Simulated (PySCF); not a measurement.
From one molecule to another.

First species: C6H10N2.
SMILES: `CCc1cnn(C)c1`

Second species: C5H8F2O.
Structure used (GFN2-xTB), in Å, numbered top down from 1:
```
atom  x, y, z in Å
F1     1.8148    1.7004    0.7472
C2     0.9160    0.9801   -0.0028
C3    -0.4565    0.9507    0.6571
C4    -1.3725    0.0867   -0.2091
C5    -0.7461   -1.2935   -0.3924
O6     0.5683   -1.2124   -0.9457
C7     1.4306   -0.4568   -0.1927
F8     1.6086   -1.0367    1.0493
H9     0.8767    1.4609   -0.9894
H10   -0.3541    0.5192    1.6552
H11   -0.8434    1.9655    0.7575
H12   -1.5028    0.5565   -1.1862
H13   -2.3509   -0.0185    0.2593
H14   -0.6994   -1.8182    0.5696
H15   -1.3087   -1.8987   -1.1042
H16    2.4117   -0.4763   -0.6843
```

Levels: PBE0/def2-SVPD for HOMO energy, LUMO energy, HOMO–LUMO gap and static isotropic polarisability; TDDFT PBE0/def2-SVPD for lowest singlet excitation; TDA PBE0/def2-SVPD for lowest triplet excitation (Tamm–Dancoff). Geometries: GFN2-xTB. All species are isolated and taken at one optimised geometry, non-relativistic unless stated. Electronic properties by PySCF.

The conformers computed, where there is a choice (atom-mapped SMILES and torsion angles):
- `[CH3:1][CH2:2][c:3]1[cH:4][n:5][n:6]([CH3:7])[cH:8]1`: C1–C2–C3–C4 87°

The conformers of `F[C@@H]1CCCO[C@@H]1F` aren't listed.

Values for the first species:

```
HOMO energy                              : -6.73 eV
LUMO energy                              : 0.46 eV
HOMO–LUMO gap                            : 7.19 eV
Lowest singlet excitation                : 6.30 eV
Lowest triplet excitation (Tamm–Dancoff) : 4.62 eV
Static isotropic polarisability          : 84.3 au
```

Task: Estimate the same properties for the second species, and the change in each.

Result: 
| property | first | second | second less first |
| --- | --- | --- | --- |
| HOMO energy | -6.73 eV | -8.17 eV | -1.44 eV |
| LUMO energy | 0.46 eV | 0.55 eV | +0.09 eV |
| HOMO–LUMO gap | 7.19 eV | 8.72 eV | +1.53 eV |
| lowest singlet excitation | 6.30 eV | 7.59 eV | +1.29 eV |
| lowest triplet excitation (Tamm–Dancoff) | 4.62 eV | 7.45 eV | +2.83 eV |
| static isotropic polarisability | 84.3 au | 62.3 au | -22.0 au |

On the first: S1 lies 0.89 eV below the HOMO–LUMO gap; its leading configuration is HOMO→LUMO, weight 0.81. No computed singlet falls in the visible range (750 to 380 nm, 1.65 to 3.26 eV); S1 lies 3.04 eV above its blue end.

On the second: The vertical singlet–triplet gap S1 − T1 is 0.14 eV (TDDFT singlet less Tamm–Dancoff triplet; S1: HOMO→LUMO, weight 0.98; T1: HOMO→LUMO, weight 0.96). The principal polarisabilities are 56.6, 62.3 and 68.2 au; their mean is the isotropic value.

Of two timed runs behind this (TDDFT PBE0/def2-SVPD; inputs of 16 to 18 atoms), the shorter took 30 s of wall time and the longer 52 s, on one thread of AMD EPYC 9R14 or Arm Neoverse V1. The hosts were shared, so the times are rough.
